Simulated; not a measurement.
Al3+, 10 electrons, occupied as [Ne]. Method: scalar-relativistic Kohn-Sham, r2SCAN, spin-polarised, spherical densities, finite nucleus; meta-GGA in the generalised Kohn-Sham scheme; Fermi nuclear charge, rms radius 3.061 fm; computed with a radial shooting solver on a logarithmic mesh with Libxc functionals.

Local quantities along the radius. ELF = 1/(1 + alpha^2) is the electron localisation function; alpha = (tau - tau_W)/tau_unif compares the Pauli kinetic energy density with that of the uniform gas (summed over spins). tau is taken from the large components.

```
   r/bohr * ELF (the largest magnitude, 1, reaches the edge; | marks zero)
 0.003852 |                                                      *
 0.004705 |                                                      *
 0.005747 |                                                      *
 0.007075 |                                                      *
 0.008642 |                                                      *
  0.01056 |                                                      *
  0.01289 |                                                      *
  0.01575 |                                                      *
  0.01939 |                                                      *
  0.02368 |                                                      *
  0.02892 |                                                      *
  0.03533 |                                                      *
  0.04315 |                                                      *
  0.05312 |                                                      *
  0.06489 |                                                      *
  0.07925 |                                                     *
   0.0968 |                                                    *
   0.1192 |                                             *
   0.1456 |                              *
   0.1778 |              *
   0.2172 |          *
   0.2652 |                *
   0.3266 |                              *
   0.3989 |                                         *
   0.4872 |                                              *
    0.595 |                                               *
   0.7268 |                                              *
   0.8948 |                                          *
    1.093 |                                 *
    1.335 |                 *
     1.63 |    *
    1.991 |*
```

On this mesh the ELF has minima near r = 0.22 bohr, which separate the shells, and maxima near 0.60 (0.87).

Self-consistent cycle (total energy in hartree, residual of the potential): 1: -238.955057, 5e+00; 2: -240.137283, 3e+00; 3: -240.846913, 3e-01; 4: -240.849930, 2e-01; 5: -240.852899, 1e-02; 6: -240.852914, 1e-03; 7: -240.852916, 9e-05; 8: -240.852916, 8e-05; 9: -240.852916, 5e-05; 10: -240.852916, 6e-06; 11: -240.852916, 1e-06; 12: -240.852916, 2e-06; 13: -240.852916, 4e-07.

Timing: the calculation behind this took 0.09 s of wall time on one thread (processor not recorded).
